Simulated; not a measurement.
Reactions of FH$_{8}$NSi$_{3}$, SMILES `N[SiH2][SiH](F)[SiH3]`.

Calculated with an electronic-structure code (gas phase, PBE0-D4/def2-TZVP geometries, no zero-point term in ΔE). CBS: MP2 limit from def2 TZ/QZ plus the TZ coupled-cluster correction, frozen cores. This one scheme is used for every species. For Br, Ge outer-core shells are correlated without core-valence functions, which leaves a few kJ/mol of doubt a bond. Scalar relativity is left out up to krypton. One conformer a species, not always the lowest.

(1) Order these by ΔE at CCSD(T)/CBS, lowest first. (An estimate is asked.)
A. `N[SiH2][SiH](F)[SiH3]` + `N=C[SiH3]` → `N=C([SiH3])[SiH2]N` + `F[SiH2][SiH3]`
B. `N[SiH2][SiH](F)[SiH3]` + `O[SiH3]` → `N[SiH2]O[SiH3]` + `F[SiH2][SiH3]`
C. `N[SiH2][SiH](F)[SiH3]` + `FC(Cl)Br` → `FC([SiH3])(Cl)Br` + `N[SiH2][SiH2]F`
D. `N[SiH2][SiH](F)[SiH3]` + `O=[CH][GeH3]` → `O=[CH][GeH2][SiH3]` + `N[SiH2][SiH2]F`
E. `N[SiH2][SiH](F)[SiH3]` + `OCO` → `N[SiH2]OCO` + `F[SiH2][SiH3]`
F. `N[SiH2][SiH](F)[SiH3]` + H₂S → `F[SiH]([SiH3])S` + `N[SiH3]`
G. `N[SiH2][SiH](F)[SiH3]` + `CSCS` → `CSCS[SiH3]` + `N[SiH2][SiH2]F`

Largest T1 diagnostic: 0.015, for `O=[CH][GeH2][SiH3]`.

Answers

(1) B (-1.42 eV), E (-1.17 eV), F (-0.80 eV), G (-0.63 eV), D (-0.24 eV), A (-0.06 eV), C (+0.11 eV).

Wall-clock times of runs on species here (3 to 13 atoms): PBE0-D4/def2-TZVP relaxation (18 runs), 0.6 to 70 s each; PBE0-D4/def2-TZVP vibrational analysis (12 runs), 2.9 s to 3.7 min each. They ran on 2 to 4 threads of various AMD EPYC, Arm Neoverse and Intel Xeon processors (where recorded). Some hosts were shared, so the times are rough. The program was a development build.
